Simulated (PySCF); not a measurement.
Isomers of C5H9NO, mass 99.068 u with the commonest isotopes. Method: CAM-B3LYP/def2-SVPD in PySCF (dipole) on a GFN2-xTB geometry, gas phase. One conformer each, none proved a minimum here; rigid rotors.

Question: Order these by out-of-plane moment Σ m c² = (Ia + Ib − Ic)/2, smallest first.
A. `[CH3:1][CH2:2]/[CH:3]=[CH:4]/[C:5]([NH2:6])=[O:7]` with C1–C2–C3–C4 -120°, C3–C4–C5–N6 -179°, C4–C5–N6–H 1° and 180°
B. `[CH3:1]/[CH:2]=[C:3](\[CH3:4])[C:5]([NH2:6])=[O:7]` with C2–C3–C5–N6 -35°, C3–C5–N6–H -179° and -8°
C. `[CH3:1]/[N:2]=[CH:3]\[CH2:4][CH2:5][CH:6]=[O:7]` with N2–C3–C4–C5 175°, C3–C4–C5–C6 173°, C4–C5–C6–O7 -2°
D. `[CH3:1][O:2][C:3]1=[N:4][CH2:5][CH2:6][CH2:7]1` with C1–O2–C3–N4 0° (5-methoxy-3,4-dihydro-2H-pyrrole)
E. tert-butyl isocyanate, `CC(C)(C)N=C=O`
F. `[CH3:1][N:2]1[CH2:3][CH2:4][CH2:5][C:6]1=[O:7]` with C1–N2–C3–C4 168°, N2–C3–C4–C5 25°, C3–C4–C5–C6 -24°, C4–C5–C6–O7 -166° (N-methylpyrrolidin-2-one)
G. `[H]/[N:7]=[CH:6]/[O:5][CH2:4][C:2](=[CH2:1])[CH3:3]` with C1–C2–C4–O5 -120°, C2–C4–O5–C6 -179°, C4–O5–C6–N7 1°
H. `[O:1]=[C:2]1[CH2:3][CH2:4][CH2:5][CH2:6][NH:7]1` with O1–C2–C3–C4 161°, C2–C3–C4–C5 49°, C3–C4–C5–C6 -64°, C4–C5–C6–N7 51°

Answer: C (5.23 u·Å²), D (6.49 u·Å²), F (7.58 u·Å²), H (10.44 u·Å²), B (11.59 u·Å²), A (15.50 u·Å²), G (18.83 u·Å²), E (55.20 u·Å²).

Question: Order these by dipole moment, largest first.
A. `[CH3:1]/[CH:2]=[C:3](\[CH3:4])[C:5]([NH2:6])=[O:7]` with C2–C3–C5–N6 -35°, C3–C5–N6–H -179° and -8°
B. `[CH3:1]/[N:2]=[CH:3]\[CH2:4][CH2:5][CH:6]=[O:7]` with N2–C3–C4–C5 175°, C3–C4–C5–C6 173°, C4–C5–C6–O7 -2°
C. `[CH3:1][CH2:2]/[CH:3]=[CH:4]/[C:5]([NH2:6])=[O:7]` with C1–C2–C3–C4 -120°, C3–C4–C5–N6 -179°, C4–C5–N6–H 1° and 180°
D. `CC(N=C=O)(C)C` (tert-butyl isocyanate)
E. `[CH3:1][N:2]1[CH2:3][CH2:4][CH2:5][C:6]1=[O:7]` with C1–N2–C3–C4 168°, N2–C3–C4–C5 25°, C3–C4–C5–C6 -24°, C4–C5–C6–O7 -166°
F. `[H]/[N:7]=[CH:6]/[O:5][CH2:4][C:2](=[CH2:1])[CH3:3]` with C1–C2–C4–O5 -120°, C2–C4–O5–C6 -179°, C4–O5–C6–N7 1°
G. `[O:1]=[C:2]1[CH2:3][CH2:4][CH2:5][CH2:6][NH:7]1` with O1–C2–C3–C4 161°, C2–C3–C4–C5 49°, C3–C4–C5–C6 -64°, C4–C5–C6–N7 51° (2-piperidone)

Answer: G (4.49 D), E (4.23 D), A (4.08 D), C (3.75 D), D (3.35 D), B (1.97 D), F (0.91 D).

Question: Order these by radius of gyration √(Σ m r²/M), smallest first.
A. `[CH3:1][N:2]1[CH2:3][CH2:4][CH2:5][C:6]1=[O:7]` with C1–N2–C3–C4 168°, N2–C3–C4–C5 25°, C3–C4–C5–C6 -24°, C4–C5–C6–O7 -166° (N-methylpyrrolidin-2-one)
B. `[H]/[N:7]=[CH:6]/[O:5][CH2:4][C:2](=[CH2:1])[CH3:3]` with C1–C2–C4–O5 -120°, C2–C4–O5–C6 -179°, C4–O5–C6–N7 1°
C. `[CH3:1]/[CH:2]=[C:3](\[CH3:4])[C:5]([NH2:6])=[O:7]` with C2–C3–C5–N6 -35°, C3–C5–N6–H -179° and -8°
D. `[O:1]=[C:2]1[CH2:3][CH2:4][CH2:5][CH2:6][NH:7]1` with O1–C2–C3–C4 161°, C2–C3–C4–C5 49°, C3–C4–C5–C6 -64°, C4–C5–C6–N7 51° (2-piperidone)
E. `[CH3:1]/[N:2]=[CH:3]\[CH2:4][CH2:5][CH:6]=[O:7]` with N2–C3–C4–C5 175°, C3–C4–C5–C6 173°, C4–C5–C6–O7 -2°
F. `[CH3:1][CH2:2]/[CH:3]=[CH:4]/[C:5]([NH2:6])=[O:7]` with C1–C2–C3–C4 -120°, C3–C4–C5–N6 -179°, C4–C5–N6–H 1° and 180°
G. `[CH3:1][O:2][C:3]1=[N:4][CH2:5][CH2:6][CH2:7]1` with C1–O2–C3–N4 0° (5-methoxy-3,4-dihydro-2H-pyrrole)

Answer: A (1.717 Å), D (1.736 Å), G (1.819 Å), C (1.940 Å), B (2.053 Å), F (2.235 Å), E (2.263 Å).

```tsv
SMILES	point group	Ia (u·Å²)	Ib (u·Å²)	Ic (u·Å²)	κ	μa (D)	μb (D)	μc (D)
[H]/N=C/OCC(=C)C	C1	78.66	357.74	398.74	-0.94	0.30	0.75	0.41
CN1CCCC1=O	C1	132.80	166.82	284.47	0.23	2.45	3.44	0.21
CC/C=C/C(N)=O	C1	68.07	442.31	479.39	-0.97	0.88	3.63	0.27
C/C=C(\C)C(N)=O	C1	111.65	272.88	361.34	-0.71	2.58	2.82	1.44
CC(C)(C)N=C=O	Cs	110.68	314.98	315.25	-1.00	3.30	0.01	0.58
O=C1CCCCN1	C1	108.74	200.09	287.95	-0.47	4.43	0.71	0.12
COC1=NCCC1	–	78.83	255.53	321.37	-0.83	0.53	0.75	0.04
C/N=C\CCC=O	C1	72.25	440.50	502.28	-0.95	1.12	1.57	0.42
```

Time and hardware: 8 timed runs behind this (TDDFT CAM-B3LYP/def2-SVPD; inputs of 16 atoms) needed 27 to 80 s of wall time each (median 41 s), on one thread (processor not recorded).
